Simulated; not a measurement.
Results of a calculation; reference values are marked as such.
Task: Species: Th+. Configuration: [Rn] 7s2 7d1 (not the ground configuration). Level of theory: scalar-relativistic Kohn-Sham, r2SCAN, spin-unpolarised, spherical densities, finite nucleus; meta-GGA in the generalised Kohn-Sham scheme; Fermi nuclear charge, rms radius 5.7848 fm (a radial shooting solver on a logarithmic mesh with Libxc functionals). Some entries of the table are withheld. Estimate them.

orbital  occ.  eigenvalue (eV)  <r> (bohr)
1s          2        -110049.2     0.01410
2s          2        -20453.78     0.05922
2p          6        -17126.71     0.05487
3s          2        -5150.453      0.1526
3p          6        -4217.913         (1)
3d         10        -3377.098      0.1423
4s          2        -1312.955      0.3317
4p          6        -1006.875         (2)
4d         10        -687.0605      0.3705
4f         14        -345.2317      0.3703
5s          2              (3)      0.6992
5p          6        -206.8517      0.7854
5d         10        -105.1259      0.9287
6s          2         -59.1363       1.533
6p          6         -35.7989       1.844
7s          2         -12.6685       3.566
7d          1              (4)       7.446

Result: 
(1) 3p <r> (bohr): 0.1564
(2) 4p <r> (bohr): 0.3561
(3) 5s eigenvalue (eV): -299.9912
(4) 7d eigenvalue (eV): -3.4841

Cost: the run behind this took 0.2 s of wall time on one thread of Arm Neoverse N1. The host was shared, so the time is rough.
